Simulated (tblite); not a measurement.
Species: C3H12FNSi2.
SMILES with atom numbers: `[CH3:1][NH:2][SiH2:3][C@H:4]([F:5])[CH2:6][SiH3:7]` (hydrogens: H8, H9, H10 on C1; H11 on N2; H12, H13 on Si3; H14 on C4; H15, H16 on C6; H17, H18, H19 on Si7)

Computed with GFN2-xTB (tblite), gas phase: L-BFGS steps from a force-field or distance-geometry start until the largest atomic force falls under 0.01 eV/Å.

Step 19: E = -643.8896 eV
```
atom  x, y, z in Å  |  force x, y, z in eV/Å
C1     -2.4355    0.5766    1.3465    0.036  -0.015   0.001
N2     -2.0330    1.0139    0.0230   -0.005   0.000  -0.003
Si3    -1.2048    0.0189   -1.1065    0.022  -0.012   0.036
C4      0.3926   -0.7261   -0.3388    0.026   0.004  -0.013
F5      0.0511   -1.6455    0.6570    0.001   0.032  -0.006
C6      1.3970    0.2657    0.2293    0.038  -0.017   0.015
Si7     3.0519   -0.5474    0.7292   -0.011   0.010  -0.020
H8     -3.1804   -0.2263    1.3264   -0.019   0.050  -0.029
H9     -1.5578    0.2022    1.8676    0.012  -0.044   0.028
H10    -2.8456    1.4165    1.9080    0.041  -0.003  -0.009
H11    -2.7159    1.6345   -0.3871   -0.023   0.003   0.044
H12    -0.8147    0.9354   -2.1759   -0.001   0.007  -0.034
H13    -1.9436   -1.1472   -1.6118   -0.039  -0.011  -0.029
H14     0.8755   -1.3323   -1.1161    0.053  -0.025   0.022
H15     1.5722    1.0319   -0.5273   -0.015  -0.013   0.001
H16     0.9474    0.7679    1.0871   -0.026   0.011  -0.017
H17     3.6292   -1.1851   -0.4625   -0.027   0.029   0.037
H18     2.8492   -1.5513    1.7732   -0.014   0.039  -0.018
H19     3.9553    0.5071    1.2070   -0.049  -0.043  -0.006
```

Step 20: E = -643.8906 eV
```
atom  x, y, z in Å  |  force x, y, z in eV/Å
C1     -2.4322    0.5758    1.3465    0.022  -0.018   0.019
N2     -2.0296    1.0119    0.0232   -0.007   0.002   0.004
Si3    -1.2059    0.0173   -1.1089    0.064  -0.018   0.036
C4      0.3916   -0.7267   -0.3388    0.057   0.015  -0.004
F5      0.0502   -1.6449    0.6592    0.008   0.046  -0.032
C6      1.3966    0.2670    0.2292    0.000  -0.010   0.003
Si7     3.0515   -0.5472    0.7301   -0.053   0.022  -0.020
H8     -3.1819   -0.2216    1.3277   -0.034   0.027  -0.040
H9     -1.5578    0.1944    1.8675    0.025  -0.036   0.025
H10    -2.8387    1.4166    1.9091    0.051   0.008  -0.005
H11    -2.7108    1.6352   -0.3846   -0.036   0.016   0.035
H12    -0.8158    0.9369   -2.1765   -0.006  -0.006  -0.027
H13    -1.9407   -1.1507   -1.6151   -0.047  -0.008  -0.031
H14     0.8771   -1.3329   -1.1154    0.037  -0.021   0.042
H15     1.5710    1.0327   -0.5295   -0.015  -0.037   0.024
H16     0.9444    0.7713    1.0859   -0.005  -0.007  -0.040
H17     3.6248   -1.1833   -0.4637   -0.016   0.023   0.035
H18     2.8441   -1.5507    1.7739   -0.006   0.040  -0.023
H19     3.9525    0.5083    1.2084   -0.037  -0.041  -0.002
```

Step 21: E = -643.8922 eV
```
atom  x, y, z in Å  |  force x, y, z in eV/Å
C1     -2.4268    0.5742    1.3469    0.000  -0.019   0.038
N2     -2.0244    1.0088    0.0237   -0.004   0.003   0.012
Si3    -1.2064    0.0146   -1.1118    0.093  -0.019   0.019
C4      0.3914   -0.7273   -0.3389    0.080   0.024   0.004
F5      0.0489   -1.6428    0.6620    0.014   0.052  -0.053
C6      1.3959    0.2689    0.2292   -0.053   0.006  -0.017
Si7     3.0497   -0.5464    0.7311   -0.097   0.031  -0.012
H8     -3.1850   -0.2141    1.3288   -0.048  -0.004  -0.049
H9     -1.5574    0.1821    1.8682    0.033  -0.023   0.012
H10    -2.8274    1.4168    1.9106    0.066   0.024   0.006
H11    -2.7037    1.6360   -0.3804   -0.045   0.027   0.023
H12    -0.8177    0.9389   -2.1780   -0.012  -0.028  -0.010
H13    -1.9375   -1.1557   -1.6204   -0.046   0.008  -0.025
H14     0.8801   -1.3344   -1.1138    0.021  -0.018   0.062
H15     1.5691    1.0332   -0.5322   -0.010  -0.054   0.042
H16     0.9401    0.7762    1.0833    0.016  -0.028  -0.058
H17     3.6177   -1.1802   -0.4648    0.002   0.010   0.024
H18     2.8362   -1.5489    1.7744    0.003   0.036  -0.022
H19     3.9474    0.5093    1.2105   -0.014  -0.029   0.005
```

**Question.** Estimate the geometry and energy of step 22. (The exact step hangs on the optimiser's Hessian estimate; all steps are aligned on step 21, rigid shifts and turns removed.)

**Answer.** E = -643.8944 eV, largest force 0.129 eV/Å
```
atom  x, y, z in Å  |  force x, y, z in eV/Å
C1     -2.4186    0.5713    1.3482   -0.029  -0.021   0.049
N2     -2.0163    1.0042    0.0246    0.002   0.000   0.020
Si3    -1.2050    0.0103   -1.1157    0.093  -0.010  -0.010
C4      0.3925   -0.7278   -0.3393    0.079   0.026   0.006
F5      0.0468   -1.6385    0.6652    0.020   0.043  -0.062
C6      1.3941    0.2717    0.2288   -0.100   0.027  -0.037
Si7     3.0451   -0.5444    0.7323   -0.124   0.035   0.002
H8     -3.1906   -0.2027    1.3293   -0.054  -0.036  -0.051
H9     -1.5564    0.1629    1.8699    0.028  -0.003  -0.016
H10    -2.8091    1.4177    1.9130    0.085   0.038   0.022
H11    -2.6938    1.6366   -0.3741   -0.042   0.028   0.012
H12    -0.8208    0.9411   -2.1806   -0.018  -0.057   0.012
H13    -1.9342   -1.1618   -1.6284   -0.032   0.039  -0.009
H14     0.8849   -1.3372   -1.1104    0.011  -0.017   0.074
H15     1.5665    1.0333   -0.5357    0.000  -0.053   0.043
H16     0.9340    0.7829    1.0788    0.030  -0.044  -0.062
H17     3.6071   -1.1753   -0.4661    0.025  -0.007   0.008
H18     2.8245   -1.5454    1.7747    0.011   0.023  -0.016
H19     3.9396    0.5104    1.2137    0.015  -0.010   0.016
```

The energy changes by -0.0022 eV. The first-order estimate −F·Δx gives -0.0030 eV and the mean of the old and new forces, exact on a quadratic surface, -0.0022 eV. The step makes an angle of 76° with the force vector and moves no atom by more than 0.019 Å.

What follows is the cost of the whole relaxation. Hardware: an Arm Neoverse V1 with one thread, no GPU, shared host with 64 logical CPUs at a one-minute load of 28. Cost: 0.94 s of wall time.
